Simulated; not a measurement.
`C[CH2][GaH][SeH]` + HCl → `Cl[CH2][GaH][SeH]` + CH₄  (substitution at a C–C bond)

Computed with an electronic-structure code on PBE0-D4/def2-TZVP structures; ΔE is electronic, products minus reactants. CBS: MP2 limit from def2 TZ/QZ plus the TZ coupled-cluster correction, frozen cores. This one scheme is used for every species. Functionals use def2-TZVPP. For Ga, Se outer-core shells are correlated without core-valence functions, which leaves a few kJ/mol of doubt a bond. Scalar relativity is left out up to krypton. Each species was taken in one conformer, which may not be the lowest.

| level | ΔE (eV) |
| --- | --- |
| ωB97X-V | 0.16 |
| HF/def2-QZVPP | 0.12 |

Problem. What does CCSD(T)/CBS give? (Best estimate.)

Solution. The program gave: +0.19 eV. The listed levels differ from it by -0.03, -0.07 eV.

Largest T1 diagnostic among the species: 0.011.

From PBE to PBE0 (25 % exact exchange), in def2-TZVPP and without D4, ΔE moves by +0.04 eV. In def2-TZVPP, CCSD(T) changes the Hartree–Fock value by +0.09 eV (the triples alone add −0.01 eV) and MP2 changes it by +0.09 eV.

CCSD(T)/CBS has its own doubt, a few kJ/mol and more with outer-core shells, so smaller differences from it don't rank the levels.

Wall-clock times of runs on species here (2 to 11 atoms): PBE0-D4/def2-TZVPP single point (4 runs), 0.2 to 4.1 s each; CCSD(T)/def2-TZVPP single point (4 runs), 0.25 s to 4.4 min each. They ran on 2 to 4 threads of Arm Neoverse V2 or Intel Xeon 6975P-C (where recorded). Some hosts were shared, so the times are rough. The program was a development build.
